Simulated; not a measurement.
Bond stretch in BrNa, triplet (an excited spin state: the ground state is a singlet).

Levels: FCI = unnamed code with full CI/cc-pVDZ, cores with 3d frozen; UKS-PBE = unrestricted PBE/cc-pVDZ; ROMP2 = MP2 on ROHF/cc-pVDZ, cores with 3d frozen run with an electronic-structure code.

Total energies in hartree (comparable only within one method and basis):

| R / Å | FCI | UKS-PBE | ROMP2 |
|---|---|---|---|
| 2.07 | -2734.23964 | -2735.77184 | -2734.22366 |
| 2.23 | -2734.27754 | -2735.80676 | -2734.26170 |
| 2.36 | -2734.29620 | -2735.82387 | -2734.28042 |
| 2.47 | -2734.30667 | -2735.83345 | -2734.29092 |
| 2.63 | -2734.31636 | -2735.84233 | -2734.30065 |
| 2.71 | -2734.31956 | -2735.84526 | -2734.30387 |
| 2.80 | -2734.32226 | -2735.84772 | -2734.30660 |
| 2.87 | -2734.32385 | -2735.84917 | -2734.30822 |
| 3.00 | -2734.32596 | -2735.85107 | -2734.31038 |
| 3.07 | -2734.32676 | -2735.85178 | -2734.31122 |
| 3.23 | -2734.32800 | -2735.85285 | -2734.31254 |
| 3.42 | -2734.32881 | -2735.85348 | -2734.31345 |
| 3.61 | -2734.32923 | -2735.85373 | -2734.31397 |
| 3.85 | -2734.32949 | -2735.85378 | -2734.31434 |
| 4.16 | -2734.32963 | -2735.85363 | -2734.31460 |
| 4.59 | -2734.32966 | -2735.85332 | -2734.31474 |
| 5.04 | -2734.32962 | -2735.85302 | -2734.31476 |
| 5.65 | -2734.32952 | -2735.85271 | -2734.31469 |
| 6.35 | -2734.32941 | -2735.85250 | -2734.31460 |
| 7.21 | -2734.32930 | -2735.85231 | -2734.31450 |
| 8.32 | -2734.32920 | -2735.85218 | -2734.31441 |
| 9.74 | -2734.32916 | -2735.85213 | -2734.31438 |

The triplet is repulsive at short range and has only a very shallow well, so the position of its minimum is sensitive to the level: the lowest grid point is at 3.85 Å with UKS-PBE, 4.59 Å with FCI and 5.04 Å with ROMP2. The UKS-PBE well is deeper than the FCI one. The energies carry no counterpoise correction, and in a basis as small as cc-pVDZ the basis-set superposition error can make up much of so shallow a well, so these depths and positions hold for this basis only.
